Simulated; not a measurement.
Isoelectronic series with 16 electrons, each ion in its NIST ground configuration. Method: scalar-relativistic Kohn-Sham, SCAN, spin-polarised, spherical densities, finite nucleus; open shells are filled with parallel spins first (spin-orbit coupling, left out, can overturn this in heavy ions); meta-GGA in the generalised Kohn-Sham scheme; Fermi nuclear charge, rms radius of each element as measured or else 0.836 A^(1/3) + 0.57 fm; computed with a radial shooting solver on a logarithmic mesh with Libxc functionals. Total energies (hartree) and orbital eigenvalues (hartree):

[
 {"ion": "Eu47+", "configuration": "[Ne] 3s2 3p4", "E (hartree)": "-8746.3624", "3p down": "-147.9017", "3p up": "-148.7548"},
 {"ion": "Dy50+", "configuration": "[Ne] 3s2 3p4", "E (hartree)": "-9693.1926", "3p down": "-166.3218", "3p up": "-167.2248"},
 {"ion": "Tm53+", "configuration": "[Ne] 3s2 3p4", "E (hartree)": "-10697.1793", "3p down": "-185.8926", "3p up": "-186.8457"},
 {"ion": "Hf56+", "configuration": "[Ne] 3s2 3p4", "E (hartree)": "-11760.1501", "3p down": "-206.6313", "3p up": "-207.6350"},
 {"ion": "Re59+", "configuration": "[Ne] 3s2 3p4", "E (hartree)": "-12884.3534", "3p down": "-228.5561", "3p up": "-229.6109"},
 {"ion": "Pt62+", "configuration": "[Ne] 3s2 3p4", "E (hartree)": "-14072.0851", "3p down": "-251.6867", "3p up": "-252.7930"},
 {"ion": "Tl65+", "configuration": "[Ne] 3s2 3p4", "E (hartree)": "-15326.0262", "3p down": "-276.0438", "3p up": "-277.2020"},
 {"ion": "Po68+", "configuration": "[Ne] 3s2 3p4", "E (hartree)": "-16649.0425", "3p down": "-301.6493", "3p up": "-302.8600"},
 {"ion": "Fr71+", "configuration": "[Ne] 3s2 3p4", "E (hartree)": "-18044.3608", "3p down": "-328.5266", "3p up": "-329.7905"},
 {"ion": "Th74+", "configuration": "[Ne] 3s2 3p4", "E (hartree)": "-19515.8907", "3p down": "-356.7004", "3p up": "-358.0182"},
 {"ion": "Np77+", "configuration": "[Ne] 3s2 3p4", "E (hartree)": "-21068.3526", "3p down": "-386.1964", "3p up": "-387.5689"},
 {"ion": "Cm80+", "configuration": "[Ne] 3s2 3p4", "E (hartree)": "-22705.5469", "3p down": "-417.0428", "3p up": "-418.4710"},
 {"ion": "Es83+", "configuration": "[Ne] 3s2 3p4", "E (hartree)": "-24433.6231", "3p down": "-449.2684", "3p up": "-450.7534"},
 {"ion": "No86+", "configuration": "[Ne] 3s2 3p4", "E (hartree)": "-26258.5406", "3p down": "-482.9043", "3p up": "-484.4473"},
 {"ion": "Db89+", "configuration": "[Ne] 3s2 3p4", "E (hartree)": "-28187.3962", "3p down": "-517.9831", "3p up": "-519.5856"},
 {"ion": "Hs92+", "configuration": "[Ne] 3s2 3p4", "E (hartree)": "-30229.6436", "3p down": "-554.5386", "3p up": "-556.2022"}
]

Time and hardware: 16 timed runs behind this took 0.11 to 0.13 s of wall time each (median 0.11 s), on one thread (processor not recorded).
